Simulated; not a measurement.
Input:

Input:
```yaml
crystal:
  periodic: [false, false, false]
  atoms:
    - {symbol: Zr, position_ang: [-0.11279626, -0.20715239, -0.17930792]}
    - {symbol: O, position_ang: [1.39872802, 0.73811048, -0.50865874]}
    - {symbol: O, position_ang: [-0.83474674, 0.29765149, 1.40519833]}
basis:
  gaussian:
    orbitals: STO-3G
total_charge: -1
magnetization: {spin_polarized: true, initial_magnetization: 1}
correlation: {method: ccsd_t, electrons: outside_noble_gas}
```

Task: Which total energy does the run end on?

Result: -3651.04072 Eh (CCSD(T)/STO-3G). The basis has 37 functions.

The determinant is spin-contaminated: <S^2> is 1.07 against 0.75 for a pure state.
